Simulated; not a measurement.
Results at the PBE0-D4/def2-TZVP geometry: HOMO–LUMO gap (B3LYP/def2-TZVPP) 7.28 eV; HOMO–LUMO gap (ωB97M-V/def2-TZVPP) 11.78 eV; size of the dipole moment (ωB97M-V/def2-TZVPP) 1.67 D.

Each molecule was computed in one conformer, which needn't be the lowest.

Problem. Which molecule gave them?
A. `S[SiH]1CCO1`
B. `N#C[SiH]1CS1`
C. `C[SiH2][Zn][NH2]`
D. `[SiH3]SC1CO1`

Solution. A. The others give `[SiH3]SC1CO1`: 7.03, 11.43, 1.31; `N#C[SiH]1CS1`: 5.63, 10.20, 3.19; `C[SiH2][Zn][NH2]`: 5.49, 9.76, 1.33.

B3LYP here is the variant with VWN-RPA as its local correlation; programs differ in this.

Wall times of runs on species here: PBE0-D4/def2-TZVP vibrational analysis (2 runs), 3 to 4.9 min each. They ran on 2 to 4 threads of Arm Neoverse V1 or Intel Xeon at 2.5 GHz. Shared hosts; development build.
